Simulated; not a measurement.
An input meant for the cluster B₂As (charge 0, doublet).

```yaml
crystal:
  periodic: [false, false, false]
  atoms:
    - {symbol: B, position_ang: [2.006045, -0.306885, 0.000739]}
    - {symbol: B, position_ang: [-0.624606, -1.546245, -0.011705]}
    - {symbol: As, position_ang: [-1.381420, 1.853131, 0.010965]}
basis:
  gaussian: {orbitals: 6-31G}
magnetization: {spin_polarized: true, initial_magnetization: 1}
hamiltonian: {xc: {name: wB97M-V}}
scf: {omitted_lower_state_checks: [starts]}
```

```sh
$ dft run in.yaml --threads 4 --pin off --events-out ev --progress --plain --max-ram 3916MiB
```

Output, abridged:

```
Functional definition: wB97M-V
502 factors; integrals over basis functions are off by at most 5.7e-4 eV
137 factors; integrals over basis functions are off by at most 5.4e-5 eV
mean field evaluation 1: about -62155.4185 eV, gradient 2.2e1 eV
mean field evaluation 2: about -62033.6331 eV, gradient 1.1e2 eV
mean field evaluation 4: about -62154.0938 eV, gradient 3.4e1 eV
mean field evaluation 8: about -62168.1245 eV, gradient 4.3e0 eV
mean field evaluation 16: about -62168.5537 eV, gradient 1.9e-4 eV
mean field -62168.55365545 eV, -2284.6522074785 hartree, gradient 1.1e-5 eV, S^2 2.395806; 0 other end points of the search recorded, 0 dependent functions left out
reference -62168.55369118 eV, -2284.6522087917 hartree; 22, 21 occupied and 25, 26 virtual orbitals, 502 factors
Total energy: -62168.55369118 eV, -2284.6522087917 hartree
Checks for a lower state left out: starts
```

In this input the coordinates are in bohr but typed as ångström. The calculation finished and met its thresholds. The result belongs to that input, not to the species as meant.

The 6-31G sets use Cartesian d functions. The charge 0 doublet is spin-contaminated (final ⟨S²⟩ up to 2.40, 0.75 for a pure state).

The run behind this (3 atoms in its input) took 3.2 s of wall time on 4 threads of Arm Neoverse V1. The host was shared with other jobs. The program was a development build.
